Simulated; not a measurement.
Effect of the nuclear size on neutral flerovium, [Rn] 5f14 6d10 7s2 7p2. All-electron calculation, Dirac Kohn-Sham, PBE, spin-unpolarised, spherical densities, finite nucleus; open shells are shared between the two j in proportion to 2j + 1; Fermi nuclear charge, rms radius 6.1 fm. Program: a radial shooting solver on a logarithmic mesh with Libxc functionals. The rms radius is varied about that value; shifts are against it.

rms radius (fm)  total energy shift (eV)  density at nucleus (e/bohr^3)  1s1/2 shift (meV)  2s1/2 shift (meV)  6s1/2 shift (meV)  6p1/2 shift (meV)  7s1/2 shift (meV)  7p1/2 shift (meV)  7p3/2 shift (meV)
5.42                                -702                      4.711e+07            -247000             -54100               -285              -43.0              -37.5              -1.96               1.98
5.6886                              -427                      4.494e+07            -150000             -32800               -173              -26.2              -22.7              -1.19               1.20
6.1036                                 0                      4.196e+07              0.000              0.000              0.000              0.000              0.000              0.000              0.000
6.5247                               434                      3.931e+07             153000              33300                176               26.7               23.1               1.22              -1.23
7.3182                              1250                      3.514e+07             441000              96200                506               77.5               66.5               3.55              -3.56

Slopes of the eigenvalues against <r^2> in GHz/fm^2, as finite differences over the two radii next to the reference (eigenvalue slopes, not the field-shift constants of lines): 1s1/2 7170000, 2s1/2 1570000, 6s1/2 8250, 6p1/2 1250, 7s1/2 1080, 7p1/2 57.1, 7p3/2 -57.6.

Cost: 5 timed runs behind this took 0.38 to 0.39 s of wall time each (median 0.38 s), on one thread (processor not recorded).
